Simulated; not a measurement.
Reactions of C₄H₇I (`CC=C(C)I`).

Computed with an electronic-structure code on PBE0-D4/def2-TZVP structures; ΔE is electronic, products minus reactants. CCSD(T)/CBS adds triple-zeta CCSD(T) − MP2 to the extrapolated MP2 energy (def2 sets, frozen cores). This one scheme is used for every species. Double bonds are as drawn, so ΔE can hold a change between cis and trans. DFT in def2-TZVPP. Elements past krypton have def2 core potentials. For I outer-core shells are correlated without core-valence functions, which leaves a few kJ/mol of doubt a bond. Each species was taken in one conformer, which may not be the lowest.

| reaction | ωB97M-V (kJ/mol) | r2SCAN-D4 (kJ/mol) | CCSD/CBS(def2) (kJ/mol) | CCSD(T)/CBS(def2) (kJ/mol) |
| --- | --- | --- | --- | --- |
| `C/C=C(\C)I` + `O[Si]O` → `CO[Si]O` + `C/C=C/I` | 64 | 65 | 67 | 69 |
| `C/C=C(\C)I` + `OB(O)O` → `COB(O)O` + `C/C=C/I` | 63 | 65 | 65 | 68 |
| `C/C=C(\C)I` + `[CH3][Al]([SH])[Cl]` → `C[S][Al]([CH3])[Cl]` + `C=C(C)I` | 25 | 25 | 25 | 25 |
| `C/C=C(\C)I` + `OCCCF` → `COCCCF` + `C=C(C)I` | 42 | 42 | 44 | 45 |

Largest T1 diagnostic: 0.015, for `O[Si]O`.

Wall times of runs on species here (5 to 15 atoms): PBE0-D4/def2-TZVPP single point (11 runs), 0.6 to 4.2 s each; PBE0-D4/def2-TZVP vibrational analysis (8 runs), 16 s to 3.1 min each. They ran on 2 to 8 threads of various AMD EPYC and Arm Neoverse processors (where recorded). Some hosts were shared with other jobs. The program was a development build.
